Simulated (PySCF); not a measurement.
## Correlation energy of C (carbon, neutral)

[He] 2s1 2p2 3s1, high-spin 5P determinant (an excited configuration). Calculation: PySCF 2.14, in aug-cc-pCVTZ-DK with one added diffuse shell each of s, p, d, f type (8s7p5d3f, 75 functions); the spin-free X2C one-electron Hamiltonian (Gaussian nucleus). Frozen: nothing; 6 electrons correlated.

```csv
level,correlation energy (mhartree)
CCSD,-68.68
(T),-0.26
CCSD(T),-68.94
```

Diagnostics: T1 = 0.0099, D1 = 0.0336, largest double amplitude 0.027.

Task: Is a single reference adequate?

Result: Yes: T1 lies below 0.03 and no double amplitude reaches 0.07.
